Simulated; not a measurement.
Values are calculated unless marked as measured or tabulated.
Rf V, 100 electrons, occupied as [Hg] 5f14 6p5 6d1 (not the ground configuration). Level of theory: scalar-relativistic Kohn-Sham, BLYP, spin-polarised, spherical densities, point nucleus; open shells are filled with parallel spins first (spin-orbit coupling, left out, can overturn this in heavy ions) (a radial shooting solver on a logarithmic mesh with Libxc functionals).

Radial electron density D(r) = 4 pi r^2 rho(r):

```
   r/bohr * D(r) (the largest magnitude, 212, reaches the edge; | marks zero)
0.0005641 |     *
0.0006619 |      *
0.0007706 |        *
0.0008971 |         *
 0.001044 |           *
 0.001226 |             *
 0.001427 |                *
 0.001661 |                  *
 0.001934 |                     *
 0.002269 |                         *
 0.002642 |                            *
 0.003075 |                               *
 0.003609 |                                  *
 0.004201 |                                    *
 0.004891 |                                      *
 0.005694 |                                        *
 0.006682 |                                        *
 0.007779 |                                       *
 0.009056 |                                      *
  0.01054 |                                    *
  0.01237 |                                  *
   0.0144 |                                  *
  0.01677 |                                   *
  0.01952 |                                      *
  0.02291 |                                            *
  0.02667 |                                                 *
  0.03104 |                                                     *
  0.03643 |                                                      *
  0.04241 |                                                   *
  0.04937 |                                               *
  0.05748 |                                           *
  0.06745 |                                           *
  0.07853 |                                               *
  0.09142 |                                                    *
   0.1064 |                                                     *
   0.1249 |                                               *
   0.1454 |                                       *
   0.1693 |                                   *
   0.1986 |                                     *
   0.2312 |                                        *
   0.2692 |                                      *
   0.3134 |                              *
   0.3678 |                    *
   0.4281 |               *
   0.4984 |              *
   0.5802 |              *
   0.6809 |             *
   0.7927 |          *
   0.9228 |       *
    1.074 |     *
    1.261 |   *
    1.468 |  *
    1.709 | *
    2.005 |*
    2.334 *
    2.717 *
    3.163 *
    3.712 *
    4.322 *
    5.031 *
    5.857 *
```

D(r) has 5 maxima, at r = 0.00642, 0.0350, 0.101, 0.239, 0.553 bohr, and minima at 0.0141, 0.0623, 0.173, 0.475 bohr, inside which lie 1.81, 10.66, 30.29, 63.08 electrons.

The run behind this took 0.57 s on one thread of Arm Neoverse N1. The host was shared with other jobs, which can slow a run.
